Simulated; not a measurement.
Correlation energies from several functionals, in hartree. Species: Li [He] 2s1; Rn [Rn]; Nd24+ [Kr]. Calculated with a radial shooting solver on a logarithmic mesh with Libxc functionals: non-relativistic Kohn-Sham, r2SCAN, spin-polarised, spherical densities, point nucleus; meta-GGA in the generalised Kohn-Sham scheme. Every spin shell is full or empty, so the densities are truly spherical. Functionals are evaluated on that one density, not self-consistently.

functional         Li       Rn    Nd24+
PW92         -0.15084  -8.9915  -4.0953
VWN5         -0.15152  -9.0270  -4.1116
PZ           -0.15021  -9.0019  -4.1018
Wigner       -0.10413  -4.6461  -1.9843
PBE         -0.051271  -5.3257  -2.0416
PBEsol      -0.064647  -5.9537  -2.3413
LYP         -0.053612  -4.6678  -1.9728
P86         -0.052489  -5.9846  -2.4384
PW91        -0.057393  -5.7083  -2.2705
AM05         -0.13178  -8.4812  -3.8082
revTPSS     -0.052365  -5.3689  -2.0631
SCAN        -0.045841  -5.3419  -2.0433
r2SCAN      -0.045885  -5.3618  -2.0594
Tao-Mo      -0.034685  -5.2061  -1.9701

Time and hardware: 3 timed runs behind this needed 0.19 to 0.39 s of wall time each, on one thread (processor not recorded).
